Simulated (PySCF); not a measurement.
# Finite-field polarisability of O (oxygen, neutral)

[He] 2s2 2p4, high-spin 3P determinant. All numbers are calculated (PySCF 2.14, the spin-free X2C one-electron Hamiltonian (Gaussian nucleus), in dyall-acv3z). Frozen: 1s2. Energy changes in a uniform field (μhartree):

```json
{"axis": "x", "F (au)": "0.0068", "HF": "-101.263", "MP2": "-107.030", "CCSD": "-106.926", "CCSD(T)": "-107.923"}
{"axis": "x", "F (au)": "0.0136", "HF": "-405.149", "MP2": "-428.252", "CCSD": "-427.838", "CCSD(T)": "-431.835"}
{"axis": "y", "F (au)": "0.0063", "HF": "-98.510", "MP2": "-107.919", "CCSD": "-109.046", "CCSD(T)": "-110.777"}
{"axis": "y", "F (au)": "0.0126", "HF": "-394.407", "MP2": "-432.144", "CCSD": "-436.672", "CCSD(T)": "-443.628"}
```

By symmetry the remaining axis equals x.

Question: Derive α along x at CCSD(T) from the two fields.

Answer: With ΔE = −αF²/2 − γF⁴/24, α = −(16 ΔE(F) − ΔE(2F))/(6F²) = 4.667 bohr³.

Question: And the mean polarisability at each level?

Answer: The components xx, yy, zz at CCSD(T) are 4.667, 5.580, 4.667, the third axis being equal by symmetry to one of the two computed. Means: HF 4.574, MP2 4.898, CCSD 4.914, CCSD(T) 4.972 bohr³. Reference: 5.3 ± 0.2 bohr³ (recommended; Schwerdtfeger and Nagle, table of static dipole polarizabilities (2023 update)).

CCSD(T) lies more than 5 % below the reference, which points to too few diffuse and polarisation functions.
